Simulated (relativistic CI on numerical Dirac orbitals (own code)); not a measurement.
**Slater and spin-orbit integrals, Md XLVI**

Method of calculation: Dirac-Coulomb-Breit CI, orbitals from a KLI potential per configuration, model QED (radiative potential, 1s self-energy scaled to tabulated hydrogen-like ionisation energies), unscaled Slater integrals (own radial code, finite nucleus).

Slater integrals F^k, G^k are unscaled and averaged over j, outside the closed core [Ar] 3d10; ζ comes from projecting the Hamiltonian with its Breit term on Σ l·s of the shell.

- 4s2 4p6 4d10 4f10: F^2(4f,4f) = 382180, F^4(4f,4f) = 249870, F^6(4f,4f) = 182970, ζ(4f) = 50534 cm⁻¹; <r>(4f) = 0.2763, <r^2>(4f) = 0.08712 (bohr units).
- 4s2 4p6 4d9 4f11: ζ(4d) = 248780, F^2(4f,4f) = 381660, F^4(4f,4f) = 249510, F^6(4f,4f) = 182700, F^2(4d,4f) = 340830, F^4(4d,4f) = 221230, G^1(4d,4f) = 349990, G^3(4d,4f) = 240730, G^5(4d,4f) = 176650, ζ(4f) = 50226 cm⁻¹; <r>(4d) = 0.2946, <r^2>(4d) = 0.09949, <r>(4f) = 0.2766, <r^2>(4f) = 0.08733 (bohr units).
- 4s2 4p6 4d10 4f9 5s: F^2(4f,4f) = 384590, F^4(4f,4f) = 251550, F^6(4f,4f) = 184240, ζ(4f) = 51259, G^3(4f,5s) = 52982 cm⁻¹; <r>(4f) = 0.2749, <r^2>(4f) = 0.08617, <r>(5s) = 0.488, <r^2>(5s) = 0.2661 (bohr units).

Averages of the first 10 configurations, taken without configuration mixing, which lowers the lowest level and can move excited configurations by several eV; other configurations of the list can lie among them:

```
       Configuration  Parity  States  Average energy above the lowest level (eV)
   4s2 4p6 4d10 4f10    even    1001                                        52.6
    4s2 4p6 4d9 4f11     odd    3640                                       493.2
 4s2 4p6 4d10 4f9 5s     odd    4004                                       425.6
    4s2 4p6 4d8 4f12    even    4095                                       937.4
4s2 4p6 4d10 4f8 5s2    even    3003                                       814.5
   4s2 4p5 4d10 4f11    even    2184                                       994.7
   4s2 4p4 4d10 4f12    even    1365                                      1938.0
    4s 4p6 4d10 4f11     odd     728                                      1479.4
    4s2 4p5 4d9 4f12     odd    5460                                      1435.4
       4p6 4d10 4f12    even      91                                      2910.4
```

Run time: the calculation behind this took 1.8 s (wall time) on one thread (processor not recorded).
